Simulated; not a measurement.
Results of a calculation; reference values are marked as such.
Species: Cf57+. Configuration: [Kr] 4d5.

Level of theory: scalar-relativistic Kohn-Sham, PBE, spin-polarised, spherical densities, finite nucleus; open shells are filled with parallel spins first (spin-orbit coupling, left out, can overturn this in heavy ions); Fermi nuclear charge, rms radius 5.84 fm (estimated from 0.836 A^(1/3) + 0.57 fm) (a radial shooting solver on a logarithmic mesh with Libxc functionals).

Energy parts (hartree):
part                       energy
total                 -30400.6057
kinetic                37250.1490
electron-nucleus      -72964.3369
Hartree                 5713.3720
exchange-correlation    -399.7898

Orbitals (lengths in bohr, moments of r in powers of bohr):
[
 {"orbital": "1s up", "occ.": "1", "eigenvalue (hartree)": "-5094.820", "<1/r>": "138.0"},
 {"orbital": "1s down", "occ.": "1", "eigenvalue (hartree)": "-5094.815", "<1/r>": "138.0"},
 {"orbital": "2s up", "occ.": "1", "eigenvalue (hartree)": "-1070.005", "<1/r>": "32.59"},
 {"orbital": "2s down", "occ.": "1", "eigenvalue (hartree)": "-1069.706", "<1/r>": "32.60"},
 {"orbital": "2p up", "occ.": "3", "eigenvalue (hartree)": "-889.9501", "<1/r>": "26.22"},
 {"orbital": "2p down", "occ.": "3", "eigenvalue (hartree)": "-889.6864", "<1/r>": "26.22"},
 {"orbital": "3s up", "occ.": "1", "eigenvalue (hartree)": "-358.1103", "<1/r>": "12.07"},
 {"orbital": "3s down", "occ.": "1", "eigenvalue (hartree)": "-357.9578", "<1/r>": "12.07"},
 {"orbital": "3p up", "occ.": "3", "eigenvalue (hartree)": "-308.4353", "<1/r>": "10.31"},
 {"orbital": "3p down", "occ.": "3", "eigenvalue (hartree)": "-308.2653", "<1/r>": "10.31"},
 {"orbital": "3d up", "occ.": "5", "eigenvalue (hartree)": "-270.5039", "<1/r>": "9.483"},
 {"orbital": "3d down", "occ.": "5", "eigenvalue (hartree)": "-270.2451", "<1/r>": "9.482"},
 {"orbital": "4s up", "occ.": "1", "eigenvalue (hartree)": "-165.1704", "<1/r>": "5.740"},
 {"orbital": "4s down", "occ.": "1", "eigenvalue (hartree)": "-164.4290", "<1/r>": "5.739"},
 {"orbital": "4p up", "occ.": "3", "eigenvalue (hartree)": "-147.1514", "<1/r>": "5.080"},
 {"orbital": "4p down", "occ.": "3", "eigenvalue (hartree)": "-146.4246", "<1/r>": "5.074"},
 {"orbital": "4d up", "occ.": "5", "eigenvalue (hartree)": "-132.0872", "<1/r>": "4.704"},
 {"orbital": "4d down", "occ.": "0", "eigenvalue (hartree)": "-131.3571", "<1/r>": "4.701"}
]

The highest occupied level is 4d up at -3594.3 eV. The spin density at the nucleus is -271.3 e/bohr^3 (1s -26.5, 2s -271.8, 3s 23.0, 4s 4.0). The density falls to 0.001 e/bohr^3 at r = 0.79 bohr.

The run behind this took 4 s (wall time) on one thread (processor not recorded).
